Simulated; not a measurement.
Reactions of `[F][Nb]([F])(=[S])[Cl]`.

Gas-phase electronic energies from the program, PBE0-D4/def2-TZVP geometries. CCSD(T)/CBS is the MP2 limit (def2-TZVPP, def2-QZVPP) plus CCSD(T) − MP2 in def2-TZVPP, frozen cores. This one scheme is used for every species. Functionals use def2-TZVPP. Elements past krypton have def2 core potentials. For Hf, Nb, Sn, Ta, Ti outer-core shells are correlated without core-valence functions, which leaves a few kJ/mol of doubt a bond. Scalar relativity is left out up to krypton. One conformer a species, not always the lowest.

```tsv
reaction	B2PLYP (kJ/mol)	ωB97M-V (kJ/mol)	MP2/CBS(def2) (kJ/mol)	ωB97X-V (kJ/mol)	CCSD(T)/CBS(def2) (kJ/mol)
`[F][Nb]([F])(=[S])[Cl]` + `O[Si@H](Cl)C[Si@@H](O)F` → `[F][Nb](=[S])([Cl])[Cl]` + `O[Si@H](F)C[Si@H](O)F`	-52	-40	-63	-35	-52
`[F][Nb]([F])(=[S])[Cl]` + `[CH3][Ta](=[NH])([Cl])[Cl]` → `[CH3][Nb]([F])([F])=[S]` + `[NH]=[Ta]([Cl])([Cl])[Cl]`	-3	-7	-1	-7	-6
`[F][Nb]([F])(=[S])[Cl]` + `CO[Si](C)(O)F` → `[CH3][Nb]([F])(=[S])[Cl]` + `CO[Si](O)(F)F`	25	27	12	33	13
`[F][Nb]([F])(=[S])[Cl]` + `BB[SiH2]C` → `[CH3][Nb]([F])(=[S])[Cl]` + `BB[SiH2]F`	35	37	25	41	26
`[F][Nb]([F])(=[S])[Cl]` + HCl → `[F][Nb](=[S])([Cl])[Cl]` + H–F	5	12	-20	17	-3
`[F][Nb]([F])(=[S])[Cl]` + `[NH2][Hf]([F])([F])[F]` → `[NH2][Nb]([F])(=[S])[Cl]` + `[F][Hf]([F])([F])[F]`	-52	-50	-61	-50	-56
`[F][Nb]([F])(=[S])[Cl]` + `N[SiH2][SnH3]` → `[NH2][Nb]([F])([F])=[S]` + `Cl[SiH2][SnH3]`	9	3	12	2	4
`[F][Nb]([F])(=[S])[Cl]` + `[OH][Ti]([Cl])([Cl])[Cl]` → `[OH][Nb]([F])(=[S])[Cl]` + `[F][Ti]([Cl])([Cl])[Cl]`	-14	-14	-11	-14	-12
`[F][Nb]([F])(=[S])[Cl]` + CH₄ → `[CH3][Nb]([F])([F])=[S]` + HCl	175	164	178	165	163
`[F][Nb]([F])(=[S])[Cl]` + `C[SiH](N)CS` → `[NH2][Nb]([F])(=[S])[Cl]` + `C[SiH](F)CS`	-32	-27	-39	-25	-37
```

Largest T1 diagnostic: 0.024, for `[F][Ti]([Cl])([Cl])[Cl]`.

Wall times of runs on species here (2 to 14 atoms): CCSD(T)/def2-QZVPP single point (3 runs), 0.75 to 4.8 s each on 2 threads; CCSD(T)/def2-TZVPP single point (26 runs), 0.25 s to 10 min each on 2 to 4 threads, plus one NVIDIA H100 GPU for 3 of the runs. They ran on various AMD EPYC, Arm Neoverse and Intel Xeon processors (where recorded). Some hosts and some GPUs were shared, so the times are rough. The program was a development build.
